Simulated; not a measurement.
`CO[SiH](N)F` + H₂ → `N[SiH2]F` + CH₃OH at 700 K and 1 bar (hydrogenolysis of the Si–O bond).

Program: an electronic-structure code. Geometries: PBE0-D4/def2-TZVP. ΔE: electronic, gas phase. CCSD(T)/CBS is the MP2 limit (def2-TZVPP, def2-QZVPP) plus CCSD(T) − MP2 in def2-TZVPP, frozen cores. This one scheme is used for every species. One conformer a species, not always the lowest.

| species | CCSD(T)/CBS energy (Eh) | H − E (kJ/mol) | S (J/(mol·K)) |
| --- | --- | --- | --- |
| `CO[SiH](N)F` | -560.55584 | 292.7 | 476.1 |
| H₂ | -1.17544 | 46.8 | 155.3 |
| `N[SiH2]F` | -446.07709 | 173.7 | 359.9 |
| CH₃OH | -115.61712 | 170.8 | 288.5 |

H − E and S are ideal-gas, rigid-rotor, harmonic terms from PBE0-D4/def2-TZVP, for one conformer and one mirror image of each species. For small species the MP2-based limit differs from directly extrapolated CCSD(T) by up to some mEh (0.8 for H₂); such offsets cancel only in part. 1 Eh = 2625.50 kJ/mol, R = 8.31446 J/(mol·K).

By hand: ΔE, ΔH, ΔS and ΔG.

ΔE = (-446.07709) + (-115.61712) − (-560.55584) − (-1.17544) = 0.03707 Eh = 97.3 kJ/mol. Δ(H − E) = 173.7 + 170.8 − 292.7 − 46.8 = 5.0, so ΔH = 102.3 kJ/mol. ΔS = 359.9 + 288.5 − 476.1 − 155.3 = 17.0 J/(mol·K). ΔG = 102.3 − 700 × (17.0)/1000 = 90.4 kJ/mol.

By hand: the equilibrium constant, and the temperature at which ΔG would vanish if ΔH and ΔS stayed fixed.

log₁₀ K = −ΔG/(RT ln 10) = -6.7. ΔG = 0 at ΔH/ΔS = 6018 K, far beyond where these terms or the molecules hold.

ΔH outweighs TΔS. A doubt of 5 kJ/mol in ΔE shifts log₁₀ K by 0.4 here. Other conformers and mirror images would add mixing entropy, several J/(mol·K) or more a flexible species. These are equilibria of isolated gas molecules and say nothing of rates. Largest T1 diagnostic: 0.011 (customary marks: 0.02 for closed shells, 0.045 for open ones).

Wall-clock times of runs on species here (2 to 11 atoms): PBE0-D4/def2-TZVPP single point (4 runs), 0.05 to 1.8 s each on 2 to 4 threads; PBE0-D4/def2-TZVP relaxation (4 runs), 0.15 to 30 s each on 2 to 4 threads; MP2/def2-QZVPP single point (2 runs), 8.5 to 16 s each on 2 to 4 threads; CCSD(T)/def2-TZVPP single point (4 runs), 0.1 to 45 s each on 2 to 4 threads; PBE0-D4/def2-TZVP vibrational analysis (4 runs), 0.15 to 87 s each on 2 to 4 threads; CCSD(T)/def2-QZVPP single point (2 runs), 0.15 to 87 s each on 2 threads. The processor wasn't recorded. The program was a development build.
